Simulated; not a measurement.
Values are calculated unless marked as measured or tabulated.
Q: Coulomb parameter of the 3d shell of the manganese ion Mn+ in the model configuration [Ar] 3d4 4s1 4p1, as a second difference U = [E(n + 0.5) + E(n - 0.5) - 2 E(n)] / (0.5)^2 with all orbitals relaxed. "Bare": the charge of the atom changes with n. "Screened": the 4p shell takes up the change at fixed total charge, which measures U(3d,3d) + U(4p,4p) - 2 U(3d,4p). Code: a radial shooting solver on a logarithmic mesh with Libxc functionals. Model: scalar-relativistic Kohn-Sham, SCAN, spin-unpolarised, spherical densities, finite nucleus; meta-GGA in the generalised Kohn-Sham scheme; Fermi nuclear charge, rms radius 3.7057 fm. Estimate both.

A: U(bare) = 14.815 eV, U(screened by 4p) = 5.171 eV, against the Slater integral F0(3d,3d) = 23.230 eV with frozen orbitals.

Time and hardware: 5 timed runs behind this needed 0.08 to 0.09 s of wall time each (median 0.09 s), on one thread (processor not recorded).
